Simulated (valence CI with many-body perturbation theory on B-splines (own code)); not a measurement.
Hs¹⁰²⁺: E2, M1, M2 decay

Computed by configuration interaction combined with many-body perturbation theory (CI+MBPT): four valence electrons over a frozen Dirac-Fock core [He], radial functions for each j: 11 s, 11 p, 9 d, 7 f, 5 g, 2 h, 1 i, with the one-electron correlation potential Σ1 (screened to all orders), the two-electron term Σ2, the three-electron term Σ3, Breit, model QED; selected single and double excitations, second order for the rest (own B-spline code, finite nucleus).

No measured spectrum was set against this ion. As an estimate, large intervals hold to a few tenths of a per cent, small ones and those within an open d or f shell to about a per cent. Among the levels kept, up to 270 cm⁻¹ of a level comes from second order outside the variational space, and about a tenth of that is noise between levels of different J, which matters for small intervals.

Lines 1 to 27 of 27 in falling wavelength, among levels below 36445 eV, chosen from the decays that carry over 1 % of a level's rate. Wavelengths and rates use the calculated energies. Electric multipoles are in the length gauge, E1 and E2 with the static RPA response of the core. Weak lines are less certain than strong ones. Lines between different terms over intervals too small for the method are left out, as are lines whose strength nearly cancels. The highest levels of a list are the least certain.

Levels are named by their leading jj configuration (3d3/2^4 stands for four electrons in 3d with j = 3/2), which in mixed levels can hold well under half, so a name can repeat and another be missing. Letters in brackets count levels of one name in rising energy.

| λ vac (nm) | Upper | Lower | Type | A (s⁻¹) | Branch % |
| --- | --- | --- | --- | --- | --- |
| 0.1357 | (2s 2p1/2 2p3/2^2) J=2 [a] | (2s 2p1/2^2 2p3/2) J=2 | M1 | 4.62e+12 | 2.3 |
| 0.1354 | (2s^2 2p1/2 2p3/2) J=1 | (2s^2 2p1/2^2) J=0 | M1 | 4.01e+12 | 100.0 |
| 0.1352 | (2s^2 2p1/2 2p3/2) J=2 | (2s^2 2p1/2^2) J=0 | E2 | 1.22e+11 | 100.0 |
| 0.1338 | (2s^2 2p3/2^2) J=2 | (2s^2 2p1/2 2p3/2) J=2 | M1 | 3.08e+12 | 23.5 |
| 0.1338 | (2s^2 2p3/2^2) J=2 | (2s^2 2p1/2 2p3/2) J=2 | E2 | 2.22e+11 | 1.7 |
| 0.1337 | (2s^2 2p3/2^2) J=2 | (2s^2 2p1/2 2p3/2) J=1 | M1 | 3.06e+12 | 23.3 |
| 0.1322 | (2s^2 2p3/2^2) J=0 | (2s^2 2p1/2 2p3/2) J=2 | E2 | 3.35e+11 | 2.5 |
| 0.1321 | (2s^2 2p3/2^2) J=0 | (2s^2 2p1/2 2p3/2) J=1 | M1 | 6.31e+12 | 46.6 |
| 0.1277 | (2s 2p1/2^2 2p3/2) J=2 | (2s^2 2p1/2^2) J=0 | M2 | 3.05e+10 | 30.7 |
| 0.06808 | (2s 2p1/2^2 3p1/2) J=0 | (2s 2p1/2^2 2p3/2) J=1 | M1 | 3.50e+12 | 9.8 |
| 0.06754 | (2s^2 2p1/2 3p1/2) J=1 | (2s^2 2p1/2 2p3/2) J=2 | E2 | 1.22e+13 | 41.1 |
| 0.06754 | (2s^2 2p1/2 3p1/2) J=1 | (2s^2 2p1/2 2p3/2) J=2 | M1 | 2.98e+12 | 10.0 |
| 0.06750 | (2s 2p1/2^2 3p1/2) J=0 | (2s 2p1/2^2 2p3/2) J=2 | E2 | 2.45e+13 | 68.2 |
| 0.06750 | (2s^2 2p1/2 3p1/2) J=1 | (2s^2 2p1/2 2p3/2) J=1 | E2 | 1.22e+13 | 41.2 |
| 0.06750 | (2s^2 2p1/2 3p1/2) J=1 | (2s^2 2p1/2 2p3/2) J=1 | M1 | 5.99e+11 | 2.0 |
| 0.06713 | (2s^2 2p1/2 3p1/2) J=0 | (2s^2 2p1/2 2p3/2) J=2 | E2 | 2.45e+13 | 40.9 |
| 0.06709 | (2s^2 2p1/2 3p1/2) J=0 | (2s^2 2p1/2 2p3/2) J=1 | M1 | 3.45e+12 | 5.8 |
| 0.05922 | (2s 2p1/2^2 3p3/2) J=2 | (2s 2p1/2^2 2p3/2) J=1 | E2 | 4.23e+12 | 2.4 |
| 0.05878 | (2s 2p1/2^2 3p3/2) J=2 | (2s 2p1/2^2 2p3/2) J=2 | E2 | 1.02e+13 | 5.8 |
| 0.05873 | (2s^2 2p1/2 3p3/2) J=2 | (2s^2 2p1/2 2p3/2) J=2 | E2 | 1.03e+13 | 8.1 |
| 0.05872 | (2s^2 2p1/2 3p3/2) J=1 | (2s^2 2p1/2 2p3/2) J=2 | E2 | 7.39e+12 | 6.3 |
| 0.05870 | (2s^2 2p1/2 3p3/2) J=2 | (2s^2 2p1/2 2p3/2) J=1 | E2 | 4.46e+12 | 3.5 |
| 0.05869 | (2s^2 2p1/2 3p3/2) J=1 | (2s^2 2p1/2 2p3/2) J=1 | E2 | 7.44e+12 | 6.4 |
| 0.04095 | (2s^2 2p1/2 3p3/2) J=2 | (2s^2 2p1/2^2) J=0 | E2 | 1.50e+13 | 11.8 |
| 0.04094 | (2s^2 2p1/2 3p3/2) J=1 | (2s^2 2p1/2^2) J=0 | M1 | 3.04e+12 | 2.6 |
| 0.04011 | (2s 2p1/2^2 3d3/2) J=2 | (2s^2 2p1/2^2) J=0 | E2 | 1.18e+14 | 8.2 |
| 0.03935 | (2s 2p1/2^2 3d5/2) J=2 | (2s^2 2p1/2^2) J=0 | E2 | 1.96e+14 | 2.6 |

Time and hardware: the run behind this took 2.8 min of wall time on one thread of Arm Neoverse V2. The host was shared, so the time is rough.
